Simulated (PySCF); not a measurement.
Dipole moment of molecules with a metal or metalloid centre, at PBE and at PBE0.

Values in D, from PySCF. Where two bases are given, the first is that of PBE. PBE0 is a level with its own limits.

```json
[
 {"system": "Al(Me)2(OH)(SH2) singlet", "basis": "def2-TZVP", "PBE": "1.79", "PBE0": "1.80", "PBE − PBE0": "-0.01"},
 {"system": "B(Me)(Et)(OH) singlet", "basis": "def2-TZVP", "PBE": "1.31", "PBE0": "1.36", "PBE − PBE0": "-0.05"},
 {"system": "In(H)(Br)(Et) singlet", "basis": "def2-TZVP", "PBE": "3.49", "PBE0": "3.60", "PBE − PBE0": "-0.11"},
 {"system": "C[SiH2]SB(C)C singlet", "basis": "def2-SVP", "PBE": "1.21", "PBE0": "1.28", "PBE − PBE0": "-0.07"},
 {"system": "Bi(TeH)3 singlet", "basis": "def2-TZVP", "PBE": "1.87", "PBE0": "2.04", "PBE − PBE0": "-0.17"},
 {"system": "Ge(Me)2(OH)(OMe) singlet", "basis": "def2-TZVP", "PBE": "2.02", "PBE0": "2.12", "PBE − PBE0": "-0.11"},
 {"system": "Mg(H)(NMe2) singlet", "basis": "def2-TZVP", "PBE": "0.15", "PBE0": "0.11", "PBE − PBE0": "0.04"},
 {"system": "F[SiH](F)[CH2][Ge]([Cl])([Cl])[Cl] singlet", "basis": "def2-TZVP", "PBE": "1.25", "PBE0": "1.28", "PBE − PBE0": "-0.03"},
 {"system": "Ge(H)2(Cl)2 singlet", "basis": "def2-TZVP", "PBE": "1.86", "PBE0": "1.98", "PBE − PBE0": "-0.13"},
 {"system": "CB(C)CC[SiH2]F singlet", "basis": "def2-SVP", "PBE": "1.93", "PBE0": "2.08", "PBE − PBE0": "-0.15"},
 {"system": "Si(H)2(OMe)(tBu) singlet", "basis": "def2-SVP", "PBE": "1.33", "PBE0": "1.40", "PBE − PBE0": "-0.07"},
 {"system": "[CH3][Ge]([CH3])([CH3])[NH]B(O)O singlet", "basis": "def2-SVP", "PBE": "1.83", "PBE0": "1.94", "PBE − PBE0": "-0.12"},
 {"system": "In(Br)3 singlet", "basis": "def2-TZVP", "PBE": "0.00", "PBE0": "0.00", "PBE − PBE0": "0.00"},
 {"system": "Cd(Br)(I) singlet", "basis": "def2-TZVP", "PBE": "0.64", "PBE0": "0.62", "PBE − PBE0": "0.01"},
 {"system": "Ge(H)(Br)2(OH) singlet", "basis": "def2-TZVP", "PBE": "0.53", "PBE0": "0.47", "PBE − PBE0": "0.06"},
 {"system": "CB(C)[SiH2][Ge]([Cl])([Cl])[Cl] singlet", "basis": "def2-TZVP", "PBE": "4.46", "PBE0": "4.73", "PBE − PBE0": "-0.28"},
 {"system": "C[SiH2]CC[SiH](Cl)Cl singlet", "basis": "def2-SVP", "PBE": "2.03", "PBE0": "2.13", "PBE − PBE0": "-0.10"},
 {"system": "Si(Vi)(OH)2(NH2) singlet", "basis": "def2-TZVP", "PBE": "1.94", "PBE0": "2.00", "PBE − PBE0": "-0.06"},
 {"system": "Mg(Cl)(GeH3) singlet", "basis": "def2-TZVP", "PBE": "1.48", "PBE0": "1.49", "PBE − PBE0": "-0.01"},
 {"system": "Ga(Cl)(iPr)2 singlet", "basis": "def2-SVP", "PBE": "1.94", "PBE0": "2.05", "PBE − PBE0": "-0.11"},
 {"system": "Ga(H)2(NHtBu) singlet", "basis": "def2-SVP", "PBE": "1.73", "PBE0": "1.50", "PBE − PBE0": "0.23"},
 {"system": "In(H)2(F)(OH2) singlet", "basis": "def2-TZVP", "PBE": "2.49", "PBE0": "2.61", "PBE − PBE0": "-0.11"},
 {"system": "In(H)(OH)2(OMe2) singlet", "basis": "def2-TZVP", "PBE": "2.56", "PBE0": "2.65", "PBE − PBE0": "-0.08"},
 {"system": "[CH3][Ge]([CH3])([CH3])[CH2][Si](F)(F)F singlet", "basis": "def2-SVP", "PBE": "3.25", "PBE0": "3.46", "PBE − PBE0": "-0.21"}
]
```

The mean difference from PBE0 is -0.07 D (median -0.08) and the mean absolute one 0.10 D (median 0.09); PBE lies above in 4 and below in 20 of 24 cases. It is closest for In(Br)3 singlet (0.00), Mg(Cl)(GeH3) singlet (-0.01), Al(Me)2(OH)(SH2) singlet (-0.01) and furthest off for CB(C)[SiH2][Ge]([Cl])([Cl])[Cl] singlet (-0.28), Ga(H)2(NHtBu) singlet (0.23), [CH3][Ge]([CH3])([CH3])[CH2][Si](F)(F)F singlet (-0.21).
